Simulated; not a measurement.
Reaction (substitution at a C–Al bond): `C/[C]([AlH2])=C\[SiH3]` + NH₃ → `C/C(N)=C\[SiH3]` + `[AlH3]`

Program: an electronic-structure code. Geometries: PBE0-D4/def2-TZVP. ΔE: electronic, gas phase. CBS: MP2 limit from def2 TZ/QZ plus the TZ coupled-cluster correction, frozen cores. This one scheme is used for every species. Double bonds are as drawn, so ΔE can hold a change between cis and trans. DFT in def2-TZVPP. B3LYP here is the variant with VWN-RPA as its local correlation; programs differ in this. Each species was taken in one conformer, which may not be the lowest.

```csv
level,ΔE (kcal/mol),difference from CCSD(T)/CBS
PBE-D4,5.1,-2.8
r2SCAN-D4,4.7,-3.2
PBE0-D4,4.9,-3.0
B3LYP-D4,5.6,-2.3
ωB97X-V,4.7,-3.2
ωB97M-V,5.8,-2.1
B2PLYP,6.0,-1.9
PBE,4.8,-3.1
r2SCAN,4.7,-3.2
PBE0,4.5,-3.4
B3LYP,5.0,-2.9
HF/def2-TZVPP,3.9,-4.0
MP2/def2-TZVPP,7.6,-0.3
SCS-MP2/def2-TZVPP,7.2,-0.7
CCSD/def2-TZVPP,7.1,-0.8
CCSD(T)/def2-TZVPP,7.5,-0.4
HF/def2-QZVPP,4.0,-3.9
MP2/def2-QZVPP,7.8,-0.1
SCS-MP2/def2-QZVPP,7.4,-0.5
HF/CBS(def2),4.0,-3.9
MP2/CBS(def2),8.0,0.1
CCSD/CBS(def2),7.5,-0.4
CCSD(T)/CBS,7.9,0
```

Largest T1 diagnostic among the species: 0.012.

In def2-TZVPP, CCSD(T) changes the Hartree–Fock value by +3.6 kcal/mol (the triples alone add +0.4 kcal/mol) and MP2 changes it by +3.6 kcal/mol.

CCSD(T)/CBS has its own doubt, a few kJ/mol and more with outer-core shells, so smaller differences from it don't rank the levels.

Wall-clock times of runs on species here (4 to 14 atoms): B97M-V/def2-TZVPP single point (3 runs), 1 to 9.5 s each; CCSD(T)/def2-TZVPP single point (4 runs), 0.85 s to 12 min each. They ran on 2 to 4 threads of AMD EPYC 7R13 or Arm Neoverse V2 (where recorded). Some hosts were shared, so the times are rough. The program was a development build.
